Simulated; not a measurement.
The numbers below are computed, except where a source is named.
Spin polarisation of the 6p4 shell in Po. Start: [Hg] 6p(up 2, down 2); electrons of 6p are moved from spin down to spin up, other shells keep equal spins. Level of theory: scalar-relativistic Kohn-Sham, r2SCAN, spin-polarised, spherical densities, finite nucleus; meta-GGA in the generalised Kohn-Sham scheme; Fermi nuclear charge, rms radius of each element as measured or else 0.836 A^(1/3) + 0.57 fm (a radial shooting solver on a logarithmic mesh with Libxc functionals).

moment (Bohr magnetons)  E - E(0) (eV)  e(6p up) (eV)  e(6p down) (eV)  6s down minus up (eV)  5d down minus up (eV)
0                                0.000         -5.819           -5.819                 0.000                 0.000
0.5                             -0.050         -6.011           -5.607                  0.373                  0.047
1                               -0.202         -6.184           -5.371                  0.749                  0.093
1.5                             -0.457         -6.339           -5.109                  1.129                  0.139
2                               -0.818         -6.479           -4.817                  1.515                  0.185

At moment 2 the spin-polarisation energy is -0.818 eV and the 6p exchange splitting 1.662 eV, that is 0.831 eV per Bohr magneton; E = -I m^2/4 would give I = 0.818 eV.

Timing: 5 timed runs behind this took 0.26 to 0.28 s of wall time each (median 0.28 s), on one thread (processor not recorded).
